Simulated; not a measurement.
Reaction (formal exchange of groups at the Si–Si bond): `C[SiH2][SiH](F)F` + `F[SiH2]Cl` → `C[SiH2][SiH](F)Cl` + `F[SiH2]F`

Isolated molecules relaxed with PBE0-D4/def2-TZVP; ΔE leaves out vibrations. CCSD(T)/CBS is the MP2 limit (def2-TZVPP, def2-QZVPP) plus CCSD(T) − MP2 in def2-TZVPP, frozen cores. This one scheme is used for every species. Functionals use def2-TZVPP. B3LYP here is the variant with VWN-RPA as its local correlation; programs differ in this. One conformer a species, not always the lowest.

```tsv
level	ΔE (kJ/mol)	difference from CCSD(T)/CBS
PBE-D4	-6.4	1.3
r2SCAN-D4	-6.6	1.1
PBE0-D4	-6.9	0.8
ωB97X-V	-5.9	1.8
B2PLYP	-6.0	1.7
PBE	-4.7	3.0
B3LYP	-4.3	3.4
CCSD(T)/def2-TZVPP	-7.4	0.3
MP2/def2-QZVPP	-9.3	-1.6
SCS-MP2/def2-QZVPP	-8.0	-0.3
CCSD(T)/CBS	-7.7	0
```

Largest T1 diagnostic among the species: 0.012.

CCSD(T)/CBS has its own doubt, a few kJ/mol and more with outer-core shells, so smaller differences from it don't rank the levels.

Wall-clock times of runs on species here: CCSD(T)/def2-TZVPP single point (4 runs), 1.7 s to 3.1 min each. They ran on 2 to 4 threads of various AMD EPYC and Arm Neoverse processors. Shared hosts; development build.
